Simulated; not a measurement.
Isolated molecules relaxed with PBE0-D4/def2-TZVP; ΔE leaves out vibrations. CCSD(T)/CBS is the MP2 limit (def2-TZVPP, def2-QZVPP) plus CCSD(T) − MP2 in def2-TZVPP, frozen cores. Functionals use def2-TZVPP. B3LYP here is the variant with VWN-RPA as its local correlation; programs differ in this. Elements past krypton have def2 core potentials. For I, Mo outer-core shells are correlated without core-valence functions, which leaves a few kJ/mol of doubt a bond.

Reaction (redistribution): `[O]=[Mo](=[O])([Cl])[Cl]` + `C[SiH](Cl)I` → `[CH3][Mo](=[O])(=[O])[Cl]` + `Cl[SiH](Cl)I`

`[O]=[Mo](=[O])([Cl])[Cl]`:

Cartesian coordinates in Å:
```
O -1.228 0.676 -1.011
Mo -0.025 -0.023 -0.101
O 0.711 -1.156 -1.070
Cl 1.468 1.538 0.497
Cl -0.926 -1.035 1.685
```

`C[SiH](Cl)I`:

Cartesian coordinates in Å:
```
C -1.031 -0.199 -0.077
Si 0.808 -0.020 0.031
Cl 1.389 -0.041 1.998
I 1.505 2.078 -0.998
H -1.346 -0.203 -1.123
H -1.340 -1.137 0.391
H -1.526 0.629 0.433
H 1.541 -1.106 -0.655
```

`[CH3][Mo](=[O])(=[O])[Cl]`:

```xyz
8

C     0.306    0.564    0.919
Mo   -0.355   -0.487   -0.763
O    -1.077   -1.873   -0.174
O    -1.532    0.470   -1.460
Cl    1.376   -0.908   -2.141
H     0.751    1.506    0.585
H    -0.522    0.774    1.598
H     1.053   -0.046    1.436
```

`Cl[SiH](Cl)I`:

Cartesian coordinates in Å:
```
Cl -1.133 -1.508 -0.745
Si -0.120 0.068 0.048
Cl 0.253 1.429 -1.417
I 1.956 -0.687 1.029
H -0.954 0.698 1.084
```

```tsv
level	ΔE (eV)
LDA (SPW92)	0.54
PBE-D4	0.54
r2SCAN0-D4	0.51
ωB97X-V	0.48
PBE0	0.51
B3LYP	0.52
HF/def2-QZVPP	0.43
HF/CBS(def2)	0.44
```

What does CCSD(T)/CBS give? (Best estimate.)

The program gave: +0.47 eV. The listed levels differ from it by 0.07, 0.07, 0.04, 0.01, 0.04, 0.05, -0.04, -0.03 eV.

Largest T1 diagnostic among the species: 0.025, so the coupled-cluster value is less sure than usual.

From PBE to PBE0 (25 % exact exchange), in def2-TZVPP and without D4, ΔE moves by −0.03 eV. In def2-TZVPP, CCSD(T) changes the Hartree–Fock value by +0.07 eV (the triples alone add +0.05 eV) and MP2 changes it by +0.25 eV.

CCSD(T)/CBS has its own doubt, a few kJ/mol and more with outer-core shells, so smaller differences from it don't rank the levels.

Wall times of runs on species here (5 to 8 atoms): PBE-D4/def2-TZVPP single point (4 runs), 2 to 7.5 s each; r2SCAN0-D4/def2-TZVPP single point (4 runs), 4.9 to 16 s each; PBE0-D4/def2-TZVP relaxation (4 runs), 16 to 65 s each; PBE0-D4/def2-TZVP vibrational analysis (3 runs), 62 to 91 s each. They ran on 2 to 4 threads of Arm Neoverse V2 or Intel Xeon Platinum 8488C (where recorded). Some hosts were shared, so the times are rough. The program was a development build.
